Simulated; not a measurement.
Values are calculated unless marked as measured or tabulated.
The seaborgium ion Sg20+, configuration [Xe] 4f14 5d(3/2: 4, 5/2: 5) 5f(5/2: 6, 7/2: 0) 6s2 6p(1/2: 1, 3/2: 0) (not the ground configuration).

Level of theory: Dirac Kohn-Sham, BLYP, spin-unpolarised, spherical densities, finite nucleus; Fermi nuclear charge, rms radius 5.97 fm (estimated from 0.836 A^(1/3) + 0.57 fm) (a radial shooting solver on a logarithmic mesh with Libxc functionals).

Energy parts (hartree):
total: -40603.8308
kinetic: 54827.3037
electron-nucleus: -108075.2408
Hartree: 13255.0943
exchange-correlation: -610.9880

Orbitals (lengths in bohr, moments of r in powers of bohr):
orbital  occ.  eigenvalue (hartree)       <r^4>  small-component weight
1s1/2       2             -6085.488   8.827e-08                1.79e-01
2s1/2       2             -1217.940  0.00001101                4.35e-02
2p1/2       2             -1183.774   5.922e-06                4.40e-02
2p3/2       4             -890.8040  0.00001509                3.45e-02
3s1/2       2             -333.5434   0.0003927                1.52e-02
3p1/2       2             -317.1946   0.0003214                1.53e-02
3p3/2       4             -247.2337   0.0006311                1.25e-02
3d3/2       4             -221.5976   0.0003846                1.24e-02
3d5/2       6             -208.8427   0.0004596                1.17e-02
4s1/2       2             -104.1340    0.007449                5.85e-03
4p1/2       2             -96.31441    0.007272                5.76e-03
4p3/2       4             -76.75780     0.01305                4.69e-03
4d3/2       4             -64.51168     0.01261                4.46e-03
4d5/2       6             -61.17006     0.01460                4.23e-03
4f5/2       6             -45.07777     0.01247                3.88e-03
4f7/2       8             -44.11411     0.01334                3.79e-03
5s1/2       2             -37.46078      0.1078                2.19e-03
5p1/2       2             -34.05061      0.1187                2.09e-03
5p3/2       4             -28.45816      0.2031                1.69e-03
5d3/2       4             -23.37337      0.2600                1.50e-03
5d5/2       5             -22.50141      0.2961                1.42e-03
5f5/2       6             -16.40070      0.4779                1.11e-03
5f7/2       0             -16.19774      0.5040                1.09e-03
6s1/2       2             -17.32793       1.236                8.39e-04
6p1/2       1             -15.92532       1.459                7.85e-04
6p3/2       0             -14.15413       2.277                6.66e-04

The highest occupied level is 6p1/2 at -433.35 eV. The configuration is held as typed, so some empty levels lie below it. Summed over all electrons, <r^2> = 16.18 bohr^2, which gives a Langevin (diamagnetic) susceptibility term of -12.8 x 10^-6 cm^3/mol.

The run behind this needed 0.24 s (wall time) on one thread (processor not recorded).
